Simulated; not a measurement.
Correlation energies from several functionals, in hartree. Species: Cs+ [Xe]; No+ [Rn] 5f14 7s1. All-electron calculation, non-relativistic Kohn-Sham, PBE, spin-polarised, spherical densities, point nucleus. Program: a radial shooting solver on a logarithmic mesh with Libxc functionals. Every spin shell is full or empty, so the densities are truly spherical. Functionals are evaluated on that one density, not self-consistently.

[
 {"functional": "PW92", "Cs+": "-5.2404", "No+": "-10.936"},
 {"functional": "VWN5", "Cs+": "-5.2627", "No+": "-10.978"},
 {"functional": "PZ", "Cs+": "-5.2411", "No+": "-10.949"},
 {"functional": "Wigner", "Cs+": "-2.8925", "No+": "-5.4703"},
 {"functional": "Chachiyo", "Cs+": "-5.1732", "No+": "-10.826"},
 {"functional": "PBEsol", "Cs+": "-3.3312", "No+": "-7.3349"},
 {"functional": "P86", "Cs+": "-3.3439", "No+": "-7.3738"},
 {"functional": "PW91", "Cs+": "-3.1838", "No+": "-7.0492"},
 {"functional": "TPSS", "Cs+": "-2.9509", "No+": "-6.5871"},
 {"functional": "revTPSS", "Cs+": "-2.9853", "No+": "-6.6330"},
 {"functional": "SCAN", "Cs+": "-2.9371", "No+": "-6.6614"},
 {"functional": "r2SCAN", "Cs+": "-2.9562", "No+": "-6.6668"},
 {"functional": "Tao-Mo", "Cs+": "-2.8514", "No+": "-6.4748"}
]

Of two timed runs behind this, the shorter needed 0.49 s of wall time and the longer 0.75 s, on one thread (processor not recorded).
